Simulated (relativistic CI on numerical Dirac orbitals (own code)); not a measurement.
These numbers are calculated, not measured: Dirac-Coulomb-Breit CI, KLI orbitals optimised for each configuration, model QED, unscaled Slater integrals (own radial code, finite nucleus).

Configurations in the expansion: 1s², 1s2s, 1s2p, 1s3s, 1s3p, 1s3d, 1s4s, 1s4p, 1s4d, 1s4f, 1s5s, 1s5p, 1s5d, 1s5f, 1s5g, 1s6s, 1s6p, 1s6d, 2s². Levels of other configurations are missing.

At this charge energies of transitions that change n are usually good to better than 1 %, and those within a shell (Δn = 0) to a few per cent.

Outline of the computed level scheme of Sg CV. Lowest level of each configuration: 1s² ¹S0 at 0 eV; 1s2s ³S1 at 134722 eV; 1s2p ³P°1 at 134830 eV; 1s3s ³S1 at 162576 eV; 1s3p ³P°1 at 162597 eV; 1s3d ³D2 at 165289 eV; 1s4s ³S1 at 171882 eV; 1s4p ³P°1 at 171889 eV; 1s4d ³D2 at 173003 eV.

Some strong electric-dipole decays among the lowest 27 levels: 1s2p ¹P°1 → 1s² ¹S0 (8.3e+16 s⁻¹); 1s2p ³P°1 → 1s² ¹S0 (5.4e+16 s⁻¹); 1s3p ¹P°1 → 1s² ¹S0 (2.5e+16 s⁻¹); 1s3p ³P°1 → 1s² ¹S0 (1.1e+16 s⁻¹); 1s4p ¹P°1 → 1s² ¹S0 (1.0e+16 s⁻¹); 1s3d ³D2 → 1s2p ³P°1 (8.3e+15 s⁻¹); 1s3d ³D3 → 1s2p ³P°2 (7.7e+15 s⁻¹); 1s3d ¹D2 → 1s2p ¹P°1 (6.9e+15 s⁻¹).

LS names give the leading component of a level, which can be under half, so a name can repeat, a term be missing and a line seem to break the LS rules.

Time and hardware: a run of the calculation behind this took 1.5 s of wall time on one thread (processor not recorded).
